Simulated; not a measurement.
Pa LI, configuration [Kr] 4d5.

All-electron calculation, scalar-relativistic Kohn-Sham, r2SCAN, spin-polarised, spherical densities, finite nucleus; open shells are filled with parallel spins first (spin-orbit coupling, left out, can overturn this in heavy ions); meta-GGA in the generalised Kohn-Sham scheme; Fermi nuclear charge, rms radius 5.6995 fm. Program: a radial shooting solver on a logarithmic mesh with Libxc functionals.

Energy parts (Ry):
| part | energy |
|---|---|
| total | -50823.6531 |
| kinetic | 60021.5398 |
| electron-nucleus | -120446.8537 |
| Hartree | 10321.8863 |
| exchange-correlation | -720.2255 |

Orbitals (lengths in bohr, moments of r in powers of bohr; r(max) is where P^2 peaks):
orbital,occ.,eigenvalue (Ry),<r^2>,<r>,r(max)
1s up,1,-8492.541,0.0002702,0.01388,0.008288
1s down,1,-8492.540,0.0002702,0.01388,0.008288
2s up,1,-1735.392,0.004037,0.05824,0.04911
2s down,1,-1734.582,0.004035,0.05823,0.04910
2p up,3,-1478.553,0.003588,0.05410,0.04184
2p down,3,-1477.876,0.003586,0.05409,0.04182
3s up,1,-571.2916,0.02533,0.1488,0.1382
3s down,1,-571.0948,0.02531,0.1487,0.1383
3p up,3,-499.0825,0.02685,0.1522,0.1404
3p down,3,-498.8195,0.02681,0.1521,0.1405
3d up,5,-436.7963,0.02216,0.1380,0.1146
3d down,5,-436.2146,0.02216,0.1380,0.1148
4s up,1,-260.2033,0.1023,0.3017,0.2960
4s down,1,-258.4075,0.1026,0.3019,0.2959
4p up,3,-233.8891,0.1129,0.3158,0.3105
4p down,3,-232.1307,0.1132,0.3163,0.3106
4d up,5,-208.9659,0.1130,0.3144,0.3056
4d down,0,-207.1786,0.1133,0.3147,0.3056

The highest occupied level is 4d up at -2843.1 eV. The density falls to 0.001 e/bohr^3 at r = 0.87 bohr.

The calculation behind this took 0.33 s of wall time on one thread (processor not recorded).
